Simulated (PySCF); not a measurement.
Highest occupied level (eV) of eight compounds of closed-shell metals: PBE beside r2SCAN, computed with PySCF for isolated molecules in the bases named; differences from unrounded values. The eight are the first of their class met in an unordered collection, after screening for sound electronic states; none was chosen by its value. Each molecule has one DFT geometry for both levels.

```
molecule                                                          basis  r2SCAN    PBE  difference
-----------------------------------------------------------  ----------  ------  -----  ----------
C4H6AlF, SMILES [CH]([Al]([F])[CH]=C)=C                       def2-TZVP   -6.98  -6.71        0.27
Al(H)(OEt)(NH2) (C₂H₈AlNO), SMILES C([O][AlH][NH2])C          def2-TZVP   -6.25  -5.95        0.30
Ga(vinyl)(OH)(NH2) (C2H6GaNO), SMILES C=[CH][Ga]([NH2])[OH]   def2-TZVP   -6.11  -5.80        0.30
Ga(F)(Me)(vinyl) (C₃H₆FGa), SMILES [CH3][Ga]([CH]=C)[F]       def2-TZVP   -7.03  -6.75        0.28
AlFBr2, SMILES [Al]([F])([Br])[Br]                           def2-TZVPD   -7.98  -7.65        0.33
Al(Cl)(Me)(NHMe) (C2H7AlClN), SMILES C[NH][Al]([CH3])[Cl]     def2-TZVP   -5.84  -5.59        0.25
Al(H)2(nPr) (C₃H₉Al), SMILES CC[CH2][AlH2]                    def2-TZVP   -6.57  -6.33        0.24
Be(NMe2)(SH) (C2H7BeNS), SMILES C[N](C)[Be][SH]               def2-TZVP   -5.41  -5.21        0.20
```

PBE lies below r2SCAN in 0 and above it in 8 of the eight; the mean signed difference is 0.27 and the largest 0.33 eV.
